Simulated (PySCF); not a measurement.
Someone meant to run CASSCF(6,7)/def2-SVP in PySCF on CH$_{3}$Li, triplet, geometry from GFN2-xTB (such geometries of metal compounds can be far from the true shape) (a higher spin typed on purpose: for a closed-shell molecule this is an excited state).

PySCF was given this input:
```python
from pyscf import gto, scf, mcscf
import numpy

mol = gto.Mole()
mol.atom = '''
    Li   -1.23738361   -0.75066945   -1.06881857
    C     0.39176120    0.23766531    0.33839275
    H     0.72217203   -0.68858467    0.75840443
    H    -0.30859017    0.83747701    0.87992211
    H     0.94800178    0.67712413   -0.46222734
'''
mol.basis = 'def2-svp'
mol.spin = 2
mol.verbose = 3
mol.build()

mf = scf.ROHF(mol)
mf.kernel()
mc = mcscf.CASSCF(mf, 7, 7)
mc.fix_spin_(ss=2.0)
mc.kernel()
occ = numpy.linalg.eigvalsh(mc.fcisolver.make_rdm1(mc.ci, mc.ncas, mc.nelecas))[::-1]
ss = mc.fcisolver.spin_square(mc.ci, mc.ncas, mc.nelecas)[0]
print('natural occupations', occ.round(4), ' <S^2>', round(ss, 4))
```

The log (banner, timings and long lists left out):

```
converged SCF energy = -46.946528779452
Traceback (most recent call last):
  File "input.py", line 21, in <module>
  File "site-packages/pyscf/mcscf/mc1step.py", line 870, in kernel
  File "site-packages/pyscf/mcscf/casci.py", line 875, in check_sanity
  File "site-packages/pyscf/mcscf/casci.py", line 825, in ncore
AssertionError
```

Q: Diagnose this run.

A: The active electrons leave an odd number for the core. The run stops with an error: `AssertionError`. Mend: 6 active electrons.
```diff
 mf.kernel()
-mc = mcscf.CASSCF(mf, 7, 7)
+mc = mcscf.CASSCF(mf, 7, 6)
 mc.fix_spin_(ss=2.0)
```
The mended run converges to -46.97910 Eh.
